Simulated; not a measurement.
Species: H3SiOBr, charge 0, singlet. H3SiOBr (SMILES Br[SiH2]O).
B3LYP-D3(BJ)/def2-TZVP minimum from the program:
```xyz
6

Si     0.3655    -1.1416    -0.2588
O      1.9581    -0.9023    -0.5542
Br    -0.6632     0.7827     0.2441
H     -0.2098    -1.6695    -1.5031
H      0.1371    -2.0311     0.8960
H      2.5037    -0.4915     0.1217
```
Charge 0, spin multiplicity 1.

Total energies in def2-SVP, 20 correlated electrons, 20 frozen orbitals. UHF or UKS for unpaired electrons; spin-orbit terms are left out. Correlated methods leave the cores frozen (noble-gas shells, and filled d and f shells in the p block). No relativity. Spin-orbit terms, left out, reach several kcal/mol for Br and I, and more for heavier atoms.

```json
[
 {"method": "HF", "program": "unnamed code", "energy (Eh)": "-2937.58157", "minus CCSDT(Q) (mEh)": "446.43"},
 {"method": "MP2", "program": "unnamed code", "energy (Eh)": "-2937.98625", "minus CCSDT(Q) (mEh)": "41.75"},
 {"method": "CCSD", "program": "unnamed code", "energy (Eh)": "-2938.01705", "minus CCSDT(Q) (mEh)": "10.94"},
 {"method": "CCSD(T)", "program": "unnamed code", "energy (Eh)": "-2938.02635", "minus CCSDT(Q) (mEh)": "1.65"},
 {"method": "CCSDT(Q)", "program": "unnamed code", "energy (Eh)": "-2938.02800", "minus CCSDT(Q) (mEh)": "0.00"}
]
```

Rough core times of the program's runs on a shared machine: CCSD(T) under 20 s, CCSDT(Q) 7 min.
